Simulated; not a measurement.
CF$_{3}$, charge +1, singlet, geometry from GFN2-xTB (a state made from the parent by changing its charge); PBE/6-31G**.

The input:
Input:
```yaml
crystal:
  periodic: [false, false, false]
  atoms:
    - {symbol: F, position_ang: [-0.60879721, 1.07665952, 0.03086995]}
    - {symbol: C, position_ang: [-0.00000000, 0.00000000, 0.00000000]}
    - {symbol: F, position_ang: [-0.62832655, -1.06492312, -0.04390022]}
    - {symbol: F, position_ang: [1.23712376, -0.01173641, 0.01303027]}
basis:
  gaussian:
    orbitals: 6-31G__.json
hamiltonian:
  xc: pbe
total_charge: 1
accuracy: high
```
The basis file holds 6-31G** in the JSON format of the Basis Set Exchange.

Output, abridged:

```
Functional definition: PBE
1221 factors; integrals over basis functions are off by at most 3.2e-9 eV
mean field evaluation 1: about -9162.3265 eV, gradient 6.6e1 eV
mean field evaluation 2: about -9149.5443 eV, gradient 1.2e2 eV
mean field evaluation 4: about -9168.0234 eV, gradient 1.3e0 eV
mean field evaluation 8: about -9168.0236 eV, gradient 9.2e-3 eV
mean field evaluation 16: about -9168.0236 eV, gradient 5.0e-8 eV
mean field -9168.02363689 eV, -336.9186543460 hartree, gradient 4.1e-8 eV, S^2 0.000000; 0 other end points of the search recorded, 0 dependent functions left out
reference -9168.02363790 eV, -336.9186543832 hartree; 16, 16 occupied and 44, 44 virtual orbitals, 1221 factors
Total energy: -9168.02363790 eV, -336.9186543832 hartree
```
